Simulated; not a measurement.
`[PH2][SnH2][SH]` + `N=C(O)O` → `OC(O)=NP` + `[SH][SnH3]`  (cleavage of the P–Sn bond)

Computed with an electronic-structure code on PBE0-D4/def2-TZVP structures; ΔE is electronic, products minus reactants. CCSD(T)/CBS adds triple-zeta CCSD(T) − MP2 to the extrapolated MP2 energy (def2 sets, frozen cores). DFT in def2-TZVPP. B3LYP here is the variant with VWN-RPA as its local correlation; programs differ in this. Elements past krypton have def2 core potentials. For Sn outer-core shells are correlated without core-valence functions, which leaves a few kJ/mol of doubt a bond. Each species was taken in one conformer, which may not be the lowest.

```
          species  B3LYP energy (Eh)
`[PH2][SnH2][SH]`         -957.00799
        `N=C(O)O`         -245.22175
       `OC(O)=NP`         -587.20323
     `[SH][SnH3]`         -615.00681
```

Question: Work out ΔE.

Answer: ΔE = (-587.20323) + (-615.00681) − (-957.00799) − (-245.22175) = 0.01970 Eh = +12.4 kcal/mol. CCSD(T)/CBS gives +13.9 kcal/mol.

Question: What do rigid-rotor, harmonic-oscillator terms from PBE0-D4/def2-TZVP frequencies (298.15 K, 1 bar) make of the CCSD(T)/CBS value? (An estimate is asked.)

Answer: Computed: ΔZPE = -1.5 kcal/mol, ΔH = +11.9 kcal/mol, ΔS = -21 J/(mol·K), ΔG = +13.5 kcal/mol. Modes under 50 cm⁻¹ make the entropy rough.

Largest T1 diagnostic among the species: 0.014.

From BLYP to BHLYP (50 % exact exchange), in def2-TZVPP and without D4, ΔE moves by −1.3 kcal/mol. In def2-TZVPP, CCSD(T) changes the Hartree–Fock value by +1.7 kcal/mol (the triples alone add −0.1 kcal/mol) and MP2 changes it by +2.1 kcal/mol.

Wall-clock times of runs on species here (6 to 9 atoms): PBE0-D4/def2-TZVPP single point (4 runs), 1 to 4.5 s each; PBE0-D4/def2-TZVP relaxation (4 runs), 5.5 to 50 s each; CCSD(T)/def2-TZVPP single point (4 runs), 7 s to 3.3 min each; PBE0-D4/def2-TZVP vibrational analysis (4 runs), 25 s to 3.4 min each. They ran on 2 threads of various AMD EPYC and Arm Neoverse processors (where recorded). Some hosts were shared, so the times are rough. The program was a development build.
